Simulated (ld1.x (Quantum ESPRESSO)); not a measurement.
## Tm: variants of one ultrasoft potential

Base potential:

| Quantity | Value |
| --- | --- |
| Element | thulium |
| Generator | ld1.x (Quantum ESPRESSO) 7.5 |
| Type | ultrasoft |
| Functional | PBE |
| Relativity | fully relativistic |
| Frozen core | [Kr] 4d10 4f13 |
| Valence charge | 10 |
| Reference configuration | 5s2 5p6 5d0 6s2 6p0 |
| Partial waves | 5s (bound): rcut 2.00, rcutus 2.60 bohr; 6s (bound): rcut 2.00, rcutus 2.60 bohr; 5p (bound): rcut 2.65, rcutus 3.15 bohr; 6p (bound, empty): rcut 2.65, rcutus 3.15 bohr; 5d (bound, empty): rcut 2.95, rcutus 3.95 bohr; 5d channel at 0.5 Ry: rcut 2.95, rcutus 3.95 bohr; 5f channel at 0.05 Ry: rcut 2.40, rcutus 3.00 bohr; 5f channel at 2.1 Ry: rcut 2.40, rcutus 3.00 bohr |
| Local potential | all-electron potential smoothed inside 2.20 bohr (lloc = -2) |
| Core correction | none |
| Augmentation charge | PSQ, radius 2.00 bohr |

Open shells are filled in proportion to 2j + 1 (rel_dist='average').

All-electron outer shells of the reference configuration (PBE, scalar-relativistic, ld1.x):

| shell | level (eV) | outermost node (bohr) | outermost maximum (bohr) |
| --- | --- | --- | --- |
| 4d | -171.61 | 0.24 | 0.50 |
| 5s | -53.37 | 0.59 | 1.10 |
| 5p | -26.90 | 0.63 | 1.26 |
| 6s | -3.87 | 1.49 | 3.33 |
| 4f | -3.09 | – | 0.50 |
| 6p | -1.12 | 1.84 | 4.67 |
| 5d | -0.79 | 0.72 | 2.12 |

Cutoffs, loose and tight: the cutoffs (Ry, on a coarse ladder) from which the occupation-weighted sum of valence levels, in a spherical-Bessel basis at the reference potential, stays within 10 and 1 mRy of its value at 400 Ry. They do not see the model core or the augmentation charge, which bear on the density cutoff. Test errors are all-electron minus pseudo excitation energies from the reference, over the configurations 5s2 5p6 5d0 6s1 6p0; 5s2 5p6 5d0 6s0 6p0; 5s2 5p6 5d0 6s1.5 6p0; 5s2 5p5 5d0 6s2 6p0; 5s2 5p6 5d1 6s1 6p0; 5s2 5p6 5d0.5 6s1.5 6p0; 5s1 5p6 5d0 6s2 6p0. A dash means not determined; rows that change the core or the reference have their own tests.

A true bound ghost makes a file unfit for plane-wave use even where its test errors are small: the radial tests pick states by their node count and pass the ghost by.

| change | outcome | cutoff, loose | cutoff, tight | bound ghosts | largest test error (meV) |
| --- | --- | --- | --- | --- | --- |
| base | generated | 15 Ry | 18 Ry | f5/2, f7/2 | test run stopped at test 1 of 7 (negative rho) |
| scalar-relativistic; removed wave 5f channel at 2.1 Ry: rcut 2.40, rcutus 3.00 bohr | generated | 15 Ry | 21 Ry | none | test run stopped at test 1 of 7 (negative rho) |
| local potential all-electron potential smoothed inside 2.62 bohr (lloc = -2) | generated | 15 Ry | 21 Ry | none | test run stopped at test 1 of 7 (negative rho) |
| local potential all-electron potential smoothed inside 3.95 bohr (lloc = -2) | generated | 15 Ry | 21 Ry | none | test run stopped at test 1 of 7 (negative rho) |
| waves 5p (bound): rcut 2.65, rcutus 3.38 bohr; 6p (bound): rcut 2.65, rcutus 3.38 bohr | generated | 15 Ry | 18 Ry | f5/2, f7/2 | test run stopped at test 1 of 7 (negative rho) |
| waves 5s (bound): rcut 2.00, rcutus 3.08 bohr; 6s (bound): rcut 2.00, rcutus 3.08 bohr | generated | 10 Ry | 18 Ry | f5/2, f7/2 | test run stopped at test 1 of 7 (negative rho) |
| all radii scaled by about 1.38 (s 3.58, p 4.34, d 5.44, f 4.14 bohr, rcut 2.76/3.64/4.06/3.30); local potential all-electron potential smoothed inside 3.02 bohr (lloc = -2); augmentation PSQ, radius 2.76 bohr | generated | 8 Ry | 12 Ry | none | test run stopped at test 1 of 7 (negative rho) |
| augmentation PSQ, inside the norm-conserving radii | generated | 15 Ry | 18 Ry | f5/2, f7/2 | test run stopped at test 1 of 7 (negative rho) |
| waves 5d (bound): rcut 2.52, rcutus 2.68 bohr; 5d channel at 0.5 Ry: rcut 2.52, rcutus 2.68 bohr | generated | 15 Ry | 18 Ry | f5/2, f7/2 | test run stopped at test 1 of 7 (negative rho) |

(1) What comes out with this change to the base: wave 5f channel at 2.1 Ry: rcut 2.40, rcutus 3.00 bohr becomes 5f channel at 5.19 Ry: rcut 2.40, rcutus 3.00 bohr?

(2) What comes out with this change to the base: core [Kr] 4d10, valence charge 23; reference 4f13 5s2 5p6 5d0 6s1.5 6p0; waves now 5s (bound): rcut 1.75, rcutus 2.35 bohr; 6s (bound): rcut 1.75, rcutus 2.35 bohr; 5p (bound): rcut 2.05, rcutus 2.30 bohr; 6p (bound): rcut 2.05, rcutus 2.30 bohr; 5d (bound): rcut 1.95, rcutus 2.70 bohr; 5d channel at 0.5 Ry: rcut 1.95, rcutus 2.70 bohr; 4f (bound): rcut 0.70, rcutus 0.90 bohr; 4f channel at 2.1 Ry: rcut 0.70, rcutus 0.90 bohr; local potential all-electron potential smoothed inside 2.20 bohr (lloc = -1); augmentation PSQ, radius 0.65 bohr?

Results:

(1) outcome: generated; cutoff, loose: 15 Ry; cutoff, tight: 18 Ry; bound ghosts: none; largest test error (meV): test run stopped at test 1 of 7 (negative rho).

(2) outcome: failed: find_q: too many iterations. Cause: no Bessel wave vectors were found that match the logarithmic derivative at the chosen radius.

Timing: 11 timed runs behind this (1 unconverged or failed) lasted 0.36 to 3.6 s of wall time each (median 2.8 s), on one thread (processor not recorded).
